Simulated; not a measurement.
These are the eigenvalues of the occupied orbitals of an atom or ion with whole-number occupations (eV). Method: Dirac Kohn-Sham, revPBE, spin-unpolarised, spherical densities, finite nucleus; Fermi nuclear charge, rms radius of each element as measured or else 0.836 A^(1/3) + 0.57 fm; computed with a radial shooting solver on a logarithmic mesh with Libxc functionals.

| orbital | eigenvalue |
|---|---|
| 1s1/2 | -93976.56 |
| 2s1/2 | -17709.62 |
| 2p1/2 | -17067.99 |
| 2p3/2 | -14610.92 |
| 3s1/2 | -4991.353 |
| 3p1/2 | -4700.044 |
| 3p3/2 | -4145.476 |
| 3d3/2 | -3668.202 |
| 3d5/2 | -3550.935 |
| 4s1/2 | -1815.401 |
| 4p1/2 | -1687.022 |
| 4p3/2 | -1539.203 |
| 4d3/2 | -1330.169 |
| 4d5/2 | -1301.238 |
| 4f5/2 | -1032.743 |
| 4f7/2 | -1025.175 |

Which element is it, and in what charge state? The configuration may be excited. Open shells, if any, fill j = l - 1/2 first.

Answer. Z = 84, polonium, charge +29: Po29+ in [Kr] 4d10 4f9. The list shows which subshells hold electrons but not how many an open one holds; the 1s level, -3453.6 hartree, gives Z - s = 83.1 by -(Z - s)^2/2, which with screening and relativity narrows Z to a few neighbours, and the depths of the outer levels then fix element, charge and occupations together.

Time and hardware: the run behind this took 0.12 s (wall time) on one thread (processor not recorded).
